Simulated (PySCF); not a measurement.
Ga2(mu-H)2(F)4 (F₄Ga₂H₂), SMILES [F][GaH][F].[F][GaH][F] (of the two monomers; the molecule is their bridged dimer), neutral, multiplicity 1.

Geometry: PBE0-D3(BJ)/def2-SVP. The isomer is the one that the SMILES or the coordinates give; other isomers of the formula were not compared.

Computed with PBE0-D3(BJ)/def2-SVP run with PySCF 2.14.0.

Frequencies are harmonic and unscaled.

```json
[
 {"mode": "1", "ν (cm⁻¹)": "52", "IR (km/mol)": "6.7", "moving atoms (share of kinetic energy)": "F 88 %, Ga 8 %"},
 {"mode": "2", "ν (cm⁻¹)": "117", "IR (km/mol)": "11.9", "moving atoms (share of kinetic energy)": "F 86 %, Ga 11 %"},
 {"mode": "3", "ν (cm⁻¹)": "134", "IR (km/mol)": "0.0", "moving atoms (share of kinetic energy)": "F 72 %, Ga 28 %"},
 {"mode": "4", "ν (cm⁻¹)": "187", "IR (km/mol)": "0.0", "moving atoms (share of kinetic energy)": "F 86 %, Ga 14 %"},
 {"mode": "5", "ν (cm⁻¹)": "247", "IR (km/mol)": "0.0", "moving atoms (share of kinetic energy)": "Ga 81 %, F 15 %"},
 {"mode": "6", "ν (cm⁻¹)": "255", "IR (km/mol)": "59.8", "moving atoms (share of kinetic energy)": "F 81 %, Ga 18 %"},
 {"mode": "7", "ν (cm⁻¹)": "341", "IR (km/mol)": "0.0", "moving atoms (share of kinetic energy)": "F 67 %, H 17 %, Ga 17 %"},
 {"mode": "8", "ν (cm⁻¹)": "430", "IR (km/mol)": "26.5", "moving atoms (share of kinetic energy)": "F 73 %, Ga 16 %, H 11 %"},
 {"mode": "9", "ν (cm⁻¹)": "480", "IR (km/mol)": "354.5", "moving atoms (share of kinetic energy)": "F 69 %, Ga 22 %, H 9 %"},
 {"mode": "10", "ν (cm⁻¹)": "511", "IR (km/mol)": "0.0", "moving atoms (share of kinetic energy)": "F 80 %, Ga 14 %"},
 {"mode": "11", "ν (cm⁻¹)": "554", "IR (km/mol)": "181.2", "moving atoms (share of kinetic energy)": "H 85 %, Ga 8 %"},
 {"mode": "12", "ν (cm⁻¹)": "555", "IR (km/mol)": "0.0", "moving atoms (share of kinetic energy)": "H 76 %, F 24 %"},
 {"mode": "13", "ν (cm⁻¹)": "572", "IR (km/mol)": "0.0", "moving atoms (share of kinetic energy)": "H 89 %, F 9 %"},
 {"mode": "14", "ν (cm⁻¹)": "577", "IR (km/mol)": "92.2", "moving atoms (share of kinetic energy)": "H 85 %, F 13 %"},
 {"mode": "15", "ν (cm⁻¹)": "724", "IR (km/mol)": "101.0", "moving atoms (share of kinetic energy)": "F 79 %, Ga 20 %"},
 {"mode": "16", "ν (cm⁻¹)": "725", "IR (km/mol)": "0.0", "moving atoms (share of kinetic energy)": "F 79 %, Ga 20 %"},
 {"mode": "17", "ν (cm⁻¹)": "2119", "IR (km/mol)": "100.2", "moving atoms (share of kinetic energy)": "H 99 %"},
 {"mode": "18", "ν (cm⁻¹)": "2121", "IR (km/mol)": "0.0", "moving atoms (share of kinetic energy)": "H 99 %"}
]
```
